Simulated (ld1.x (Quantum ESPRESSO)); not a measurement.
## PBEsol PAW dataset for Zn, fully relativistic all-electron reference.

ld1.x (Quantum ESPRESSO) 7.5 was run on this input:

```
&input
   title='Zn', zed=30., rel=2, dft='PBESOL', iswitch=3,
   config='[Ar] 3d10 4s2 4p0 4d-2', rel_dist='average',
   nld=5, rlderiv=2.55, eminld=-2.0, emaxld=5.0, deld=0.02
 /
 &inputp
   pseudotype=3, lpaw=.true., tm=.true., lloc=-1, rcloc=1.75,
   nlcc=.true., new_core_ps=.true.,
   which_augfun='PSQ', rmatch_augfun_nc=.true.,
   file_pseudopw='Zn.UPF', file_wfcaegen='ae.wfc', file_wfcncgen='nc.wfc', file_beta='beta', file_chi='chi', file_wfcusgen='us.wfc'
 /
6
4S  1  0   2.00   0.00  1.85  2.35  0.0
4S  1  0   0.00   1.80  1.85  2.35  0.0
4P  2  1   0.00   0.00  2.15  2.30  0.0
4P  2  1   0.00   1.85  2.15  2.30  0.0
4D  3  2  -2.00  -0.20  2.20  2.35  0.0
4D  3  2  -2.00   1.45  2.20  2.35  0.0
 &test
   configts(1)='4s2 4p0'
 /
```

Command:

```bash
ld1.x < Zn.in > Zn.out
```

The program printed (shortened: banner, matrices, multipoles, cross overlaps and the repeated all-electron block are left out):

```
Program LD1 v.7.5
     --------------------------- All-electron run ----------------------------

     Zn
     dirac relativistic calculation

     atomic number is 30.00
     dft =PBESOL   lsd =0 sic =0 latt =0  beta=0.20 tr2=1.0E-14
     Exchange-correlation= PBESOL
                           (   1   4  10   8   0   0   0)
     mesh =1201 r(mesh) =  99.36527 a.u. xmin = -7.00 dx = 0.01250
     1 Ry =  13.60569312 eV, c = 137.03599908

     n l j   nl                  e(Ry)          e(Ha)          e(eV)
     Spin orbit split results
     1 0 0.5 1S 1( 2.00)      -699.3162      -349.6581     -9514.6810
     2 0 0.5 2S 1( 2.00)       -85.0274       -42.5137     -1156.8572
     2 1 0.5 2P 1( 2.00)       -74.9017       -37.4509     -1019.0896
     2 1 1.5 2P 1( 4.00)       -73.1495       -36.5748      -995.2499
     3 0 0.5 3S 1( 2.00)        -9.4729        -4.7365      -128.8856
     3 1 0.5 3P 1( 2.00)        -6.2693        -3.1346       -85.2976
     3 1 1.5 3P 1( 4.00)        -6.0438        -3.0219       -82.2303
     3 2 1.5 3D 1( 4.00)        -0.7631        -0.3816       -10.3825
     3 2 2.5 3D 1( 6.00)        -0.7369        -0.3684       -10.0257
     4 0 0.5 4S 1( 2.00)        -0.4408        -0.2204        -5.9973
     4 1 0.5 4P 1( 0.00)        -0.0821        -0.0411        -1.1174
     4 1 1.5 4P 1( 0.00)        -0.0776        -0.0388        -1.0556
     Averaged results
     1 0     1S 1( 2.00)      -699.3162      -349.6581     -9514.6810
     2 0     2S 1( 2.00)       -85.0274       -42.5137     -1156.8572
     2 1     2P 1( 6.00)       -73.7336       -36.8668     -1003.1964
     3 0     3S 1( 2.00)        -9.4729        -4.7365      -128.8856
     3 1     3P 1( 6.00)        -6.1190        -3.0595       -83.2527
     3 2     3D 1(10.00)        -0.7474        -0.3737       -10.1684
     4 0     4S 1( 2.00)        -0.4408        -0.2204        -5.9973
     4 1     4P 1( 0.00)        -0.0791        -0.0395        -1.0762

     final scf error:  6.1E-15 reached in  25 iterations

     Etot =   -3589.334292 Ry,   -1794.667146 Ha,  -48835.380896 eV

     Ekin =    3655.636362 Ry,    1827.818181 Ha,   49737.466508 eV
     Encl =   -8662.567893 Ry,   -4331.283946 Ha, -117860.240407 eV
     Eh   =    1557.854409 Ry,     778.927205 Ha,   21195.689022 eV
     Exc  =    -140.257170 Ry,     -70.128585 Ha,   -1908.296019 eV

     normalization and overlap integrals

     s(1S/1S) =  1.000000  <r> =   0.0503  <r2> =    0.0034  r(max) =   0.0329
     s(2S/2S) =  1.000000  <r> =   0.2261  <r2> =    0.0604  r(max) =   0.1894
     s(2P/2P) =  1.000000  <r> =   0.1960  <r2> =    0.0472  r(max) =   0.1513
     s(2P/2P) =  1.000000  <r> =   0.1994  <r2> =    0.0487  r(max) =   0.1532
     s(3S/3S) =  1.000000  <r> =   0.6814  <r2> =    0.5371  r(max) =   0.5908
     s(3P/3P) =  1.000000  <r> =   0.7064  <r2> =    0.5902  r(max) =   0.5835
     s(3P/3P) =  1.000000  <r> =   0.7173  <r2> =    0.6086  r(max) =   0.5983
     s(3D/3D) =  1.000000  <r> =   0.9067  <r2> =    1.1191  r(max) =   0.5620
     s(3D/3D) =  1.000000  <r> =   0.9154  <r2> =    1.1431  r(max) =   0.5691
     s(4S/4S) =  1.000000  <r> =   2.6424  <r2> =    8.2037  r(max) =   2.0882
     s(4P/4P) =  1.000000  <r> =   4.2353  <r2> =   22.2337  r(max) =   3.0006
     s(4P/4P) =  1.000000  <r> =   4.3245  <r2> =   23.1897  r(max) =   3.0765

     ------------------------ End of All-electron run ------------------------

     --------------------- Generating PAW atomic setup --------------------

      Generating local potential from pseudized AE potential:
      Matching radius rcloc =   1.7500

      Local pseudo, rcloc= 1.731 Estimated cut-off energy=     8.23 Ry

      Computing core charge for nlcc:

       r > 1.78 : true rho core
      Core charge pseudized with two Bessel functions
      Integrated core pseudo-charge :   6.27

     Fully relativistic calculation: |psi|^2

     Wfc 4S LC norm =  0.99996197 SC norm =  0.00003562 missing  0.00000241
     Speed at rcutus      0.440 a.u.,  v/c =  0.003212,  (v/c)^2 =  0.00001032

     Wfc 4P LC norm =  0.99998530 SC norm =  0.00001448 missing  0.00000023
     Speed at rcutus      0.423 a.u.,  v/c =  0.003087,  (v/c)^2 =  0.00000953

     Wfc 4P LC norm =  0.99998590 SC norm =  0.00001063 missing  0.00000347
     Speed at rcutus      0.415 a.u.,  v/c =  0.003026,  (v/c)^2 =  0.00000916
      Wfc-us  4S rcutus= 2.337  Estimated cut-off energy=     8.38 Ry
      Wfc-us  4S rcutus= 2.337  Estimated cut-off energy=    14.99 Ry
      Wfc-us  4P rcutus= 2.279  Estimated cut-off energy=    13.92 Ry
      Wfc-us  4P rcutus= 2.279  Estimated cut-off energy=    13.89 Ry
      Wfc-us  4P rcutus= 2.279  Estimated cut-off energy=    18.07 Ry
      Wfc-us  4P rcutus= 2.279  Estimated cut-off energy=    17.88 Ry
      Wfc-us  4D rcutus= 2.337  Estimated cut-off energy=    39.35 Ry
      Wfc-us  4D rcutus= 2.337  Estimated cut-off energy=    39.26 Ry
      Wfc-us  4D rcutus= 2.337  Estimated cut-off energy=    19.67 Ry
      Wfc-us  4D rcutus= 2.337  Estimated cut-off energy=    19.65 Ry

     Required augmentation: PSQ   radius:    2.350000

     Q pseudized with Bessel functions
     Expected ecutrho=      89.6073 due to l1=  2   l2=  2

     Estimated PAW energy = -141.063176 Ryd

     ------------------- End of pseudopotential generation -------------------

     Computing logarithmic derivative in   2.53469
     Computing logarithmic derivative in   2.53469
     Computing the partial wave expansion
     R is outside the sphere for l=    0 j= 0.50
     R is outside the sphere for l=    0 j= 0.50
     R is outside the sphere for l=    1 j= 0.50
     R is outside the sphere for l=    1 j= 0.50
     R is outside the sphere for l=    1 j= 1.50
     R is outside the sphere for l=    1 j= 1.50
     R is outside the sphere for l=    2 j= 1.50
     R is outside the sphere for l=    2 j= 1.50
     R is outside the sphere for l=    2 j= 2.50
     R is outside the sphere for l=    2 j= 2.50

     ---------------------- Testing the pseudopotential ----------------------

     Zn
     dirac relativistic calculation

     atomic number is 30.00   valence charge is  2.00
     dft = SLA  PW   PSX  PSC   lsd =0 sic =0 latt =0  beta=0.20 tr2=1.0E-14
     mesh =1201 r(mesh) =  99.36527 xmin = -7.00 dx = 0.01250

     n l  j  nl             e AE (Ry)       e PS (Ry)    De AE-PS (Ry)
     1 0 0.5 4S   1( 2.00)       -0.44079       -0.44080        0.00000
     2 1 0.5 4P   1( 0.00)       -0.08213       -0.08213       -0.00000
     2 1 1.5 4P   1( 0.00)       -0.07758       -0.07758        0.00000

     eps = 4.9E-16  iter =  3

     Etot =   -3589.334292 Ry,   -1794.667146 Ha,  -48835.380896 eV
     Etotps =  -141.063178 Ry,     -70.531589 Ha,   -1919.262305 eV

     Ekin =       5.805483 Ry,       2.902742 Ha,      78.987623 eV
     Encl =      -7.984719 Ry,      -3.992359 Ha,    -108.637633 eV
     Ehrt =       1.373230 Ry,       0.686615 Ha,      18.683746 eV
     Ecxc =    -140.257172 Ry,     -70.128586 Ha,   -1908.296040 eV
     (Ecc =      -7.019216 Ry,      -3.509608 Ha,     -95.501298 eV)

     ---------------------- End of pseudopotential test ----------------------
```

Generation and configuration tests took about 3.3 s on one core of a shared server CPU.

Transferability test of the new file with ld1.x, input:

```
&input
   title='Zn', zed=30., rel=2, dft='PBESOL', iswitch=2,
   config='[Ar] 3d10 4s2 4p0 4d-2', rel_dist='average'
 /
 &test
   file_pseudo='Zn.UPF', nconf=6,
   configts(1)='4s2 4p0',
   configts(2)='4s1 4p0',
   configts(3)='4s1.5 4p0',
   configts(4)='4s1 4p1',
   configts(5)='4s0 4p1',
   configts(6)='4s0 4p2'
 /
```

```bash
ld1.x < Zn.test.in > Zn.test.out
```

Pseudopotential blocks of its output, shortened (energy terms left out):

```
     ---------------------- Testing the pseudopotential ----------------------

     n l  j  nl             e AE (Ry)       e PS (Ry)    De AE-PS (Ry)
     1 0 0.5 4S   1( 2.00)       -0.44079       -0.44080        0.00000
     2 1 0.5 4P   1( 0.00)       -0.08213       -0.08213       -0.00000
     2 1 1.5 4P   1( 0.00)       -0.07758       -0.07758        0.00000

     eps = 5.1E-16  iter =  3

     Etot =   -3589.334292 Ry,   -1794.667146 Ha,  -48835.380896 eV
     Etotps =  -141.063178 Ry,     -70.531589 Ha,   -1919.262305 eV

     ---------------------- End of pseudopotential test ----------------------

          ---------------------- Testing the pseudopotential ----------------------

     n l  j  nl             e AE (Ry)       e PS (Ry)    De AE-PS (Ry)
     1 0 0.5 4S   1( 1.00)       -1.02777       -1.05073        0.02296  !
     2 1 0.5 4P   1( 0.00)       -0.57282       -0.58740        0.01457  !
     2 1 1.5 4P   1( 0.00)       -0.56353       -0.57773        0.01420  !

     eps = 8.0E-15  iter =  8

     Etot =   -3588.606668 Ry,   -1794.303334 Ha,  -48825.481065 eV
     Etotps =  -140.326012 Ry,     -70.163006 Ha,   -1909.232658 eV
     dEtot_ae =       0.727624 Ry
     dEtot_ps =       0.737165 Ry,   Delta E=      -0.009541 Ry

     ---------------------- End of pseudopotential test ----------------------

          ---------------------- Testing the pseudopotential ----------------------

     n l  j  nl             e AE (Ry)       e PS (Ry)    De AE-PS (Ry)
     1 0 0.5 4S   1( 1.50)       -0.72430       -0.73287        0.00857  !
     2 1 0.5 4P   1( 0.00)       -0.31351       -0.31804        0.00453
     2 1 1.5 4P   1( 0.00)       -0.30648       -0.31085        0.00437

     eps = 5.4E-15  iter =  7

     Etot =   -3589.043970 Ry,   -1794.521985 Ha,  -48831.430862 eV
     Etotps =  -140.770941 Ry,     -70.385471 Ha,   -1915.286228 eV
     dEtot_ae =       0.290322 Ry
     dEtot_ps =       0.292236 Ry,   Delta E=      -0.001914 Ry

     ---------------------- End of pseudopotential test ----------------------

          ---------------------- Testing the pseudopotential ----------------------

     n l  j  nl             e AE (Ry)       e PS (Ry)    De AE-PS (Ry)
     1 0 0.5 4S   1( 1.00)       -0.54462       -0.55182        0.00721  !
     2 1 0.5 4P   1( 0.33)       -0.15777       -0.15981        0.00204
     2 1 1.5 4P   1( 0.67)       -0.15200       -0.15387        0.00187

     eps = 4.1E-15  iter = 10

     Etot =   -3588.957592 Ry,   -1794.478796 Ha,  -48830.255630 eV
     Etotps =  -140.683781 Ry,     -70.341890 Ha,   -1914.100349 eV
     dEtot_ae =       0.376700 Ry
     dEtot_ps =       0.379397 Ry,   Delta E=      -0.002697 Ry

     ---------------------- End of pseudopotential test ----------------------

          ---------------------- Testing the pseudopotential ----------------------

     n l  j  nl             e AE (Ry)       e PS (Ry)    De AE-PS (Ry)
     1 0 0.5 4S   1( 0.00)       -1.10949       -1.14134        0.03185  !
     2 1 0.5 4P   1( 0.33)       -0.64308       -0.66209        0.01900  !
     2 1 1.5 4P   1( 0.67)       -0.63318       -0.65161        0.01842  !

     eps = 1.5E-16  iter =  7

     Etot =   -3588.139478 Ry,   -1794.069739 Ha,  -48819.124616 eV
     Etotps =  -139.847913 Ry,     -69.923957 Ha,   -1902.727789 eV
     dEtot_ae =       1.194815 Ry
     dEtot_ps =       1.215265 Ry,   Delta E=      -0.020450 Ry

     ---------------------- End of pseudopotential test ----------------------

          ---------------------- Testing the pseudopotential ----------------------

     n l  j  nl             e AE (Ry)       e PS (Ry)    De AE-PS (Ry)
     1 0 0.5 4S   1( 0.00)       -0.62437       -0.63827        0.01390  !
     2 1 0.5 4P   1( 0.67)       -0.21528       -0.21946        0.00418
     2 1 1.5 4P   1( 1.33)       -0.20846       -0.21229        0.00382

     eps = 9.2E-16  iter = 10

     Etot =   -3588.555100 Ry,   -1794.277550 Ha,  -48824.779446 eV
     Etotps =  -140.273619 Ry,     -70.136809 Ha,   -1908.519810 eV
     dEtot_ae =       0.779192 Ry
     dEtot_ps =       0.789559 Ry,   Delta E=      -0.010367 Ry

     ---------------------- End of pseudopotential test ----------------------
```
